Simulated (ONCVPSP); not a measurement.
Pseudopotential generation for At (Z = 85): ONCV, PBE, scalar-relativistic.

* Element: astatine (At)
* Generator: ONCVPSP 4.0.1
* Type: optimised norm-conserving Vanderbilt (ONCV)
* Functional: PBE
* Relativity: scalar-relativistic
* Frozen core: [Kr] 4d10 4f14
* Valence charge: 25
* Reference configuration: 5s2 5p6 5d10 6s2 6p4 (charge +1)
* Partial waves: 5s+6s: rc 1.40 bohr, ncon 4, nbas 9, qcut 7.5 1/bohr, 2 projectors; 5p+6p: rc 1.75 bohr, ncon 4, nbas 8, qcut 7.1 1/bohr, 2 projectors; 5d: rc 1.05 bohr, ncon 4, nbas 7, qcut 9.9 1/bohr, 1 projector
* Local potential: polynomial inside 0.65 bohr (lpopt 5, dvloc0 1 Ha)
* Core correction: none

* Cutoffs needed: 41 Ha and 85 Ha (the cutoffs (Ha) at which the residual kinetic energy of the hardest occupied pseudo-wave falls to 1 and 0.1 mHa per electron)
* Ghost test: ghosts flagged at negative energy: s at -454.1 eV, p at -12.2 eV; no localised positive-energy state flagged; a true bound ghost makes a file unfit for plane-wave use
* Configuration tests: 2 of 4 tests not solved or not reliable

The ONCVPSP run behind this needed 2.9 s on one thread (processor not recorded).
